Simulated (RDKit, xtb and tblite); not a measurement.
Torsional profile of C₅H₉F₃, SMILES CCCCC(F)(F)F. Scanned: dihedral C1–C2–C3–C4 and dihedral C2–C3–C4–C5; all other coordinates were relaxed at GFN2-xTB. Points at φ and −φ are mirror images. Heavy atoms are numbered in the order of the SMILES CCCCC(F)(F)F, hydrogens after them in the order of the atoms that carry them; the mirror image has the same energies with the sign of each dihedral reversed.

Methods: GFN2-xTB (xtb and tblite); MMFF94 // GFN2-xTB (RDKit); UFF // GFN2-xTB (RDKit).

Energies in kJ/mol at chosen points (x: dihedral C1–C2–C3–C4 (°); y: dihedral C2–C3–C4–C5 (°)), relative to x = 180, y = 180:

| method | (0, -90) | (90, -120) | (-30, 60) | (-90, -120) | (120, -90) | (-30, 0) | (120, -90) |
|---|---|---|---|---|---|---|---|
| GFN2-xTB | 26.4 | 13.4 | 32.2 | 14.1 | 14.8 | 57.8 | 14.8 |
| MMFF94 | 38.0 | 26.0 | 49.5 | 26.7 | 26.2 | 72.0 | 26.2 |
| UFF | 54.0 | 27.1 | 70.1 | 28.5 | 28.0 | 115.6 | 28.0 |
